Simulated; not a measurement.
WC₆O₆⁺, that is W(CO)6 with one electron fewer. Charge 1, multiplicity 2. Geometry r2SCAN-D4/def2-SVP; atoms count from 1.

```xyz
13

W     0.000    0.000    0.000
C     1.502   -1.336   -0.659
O     2.307   -2.052   -1.019
C    -1.502    1.335    0.659
O    -2.308    2.052    1.019
C     1.220    0.920    1.462
O     1.874    1.420    2.246
C    -1.221   -0.919   -1.462
O    -1.875   -1.419   -2.246
C    -0.871   -1.377    1.348
O    -1.345   -2.116    2.071
C     0.872    1.377   -1.348
O     1.346    2.115   -2.071
```

In the def2 sets W takes a core potential; there is no spin–orbit coupling.

Question: Estimate the Mulliken populations from the PBE0/def2-TZVP orbitals of the program.

Answer: 
| atom | charge (e) | spin (α − β) | d electrons |
| --- | --- | --- | --- |
| W1 | 0.35 | 0.93 | 4.59 |
| C2 | 0.08 | -0.03 | – |
| O3 | 0.03 | 0.04 | – |
| C4 | 0.08 | -0.03 | – |
| O5 | 0.03 | 0.04 | – |
| C6 | 0.08 | -0.03 | – |
| O7 | 0.03 | 0.04 | – |
| C8 | 0.08 | -0.03 | – |
| O9 | 0.03 | 0.04 | – |
| C10 | 0.08 | -0.03 | – |
| O11 | 0.03 | 0.04 | – |
| C12 | 0.08 | -0.03 | – |
| O13 | 0.03 | 0.04 | – |
Mulliken values depend strongly on the basis.

Question: Where does the spin sit?

Answer: Summed by element: W 0.93, C -0.18, O 0.24, of 1 unpaired in all. Largest on single atoms: W1 0.93, O9 0.04, O11 0.04.

Question: And the Mayer bond orders between heavy atoms (over 0.3)?

Answer: W1–C2 0.83 (2.12 Å); W1–C4 0.83 (2.12 Å); W1–C6 0.83 (2.12 Å); W1–C8 0.83 (2.12 Å); W1–C10 0.83 (2.12 Å); W1–C12 0.83 (2.12 Å); C2–O3 2.43 (1.14 Å); C4–O5 2.43 (1.14 Å); C6–O7 2.43 (1.14 Å); C8–O9 2.43 (1.14 Å); C10–O11 2.43 (1.14 Å); C12–O13 2.43 (1.14 Å).
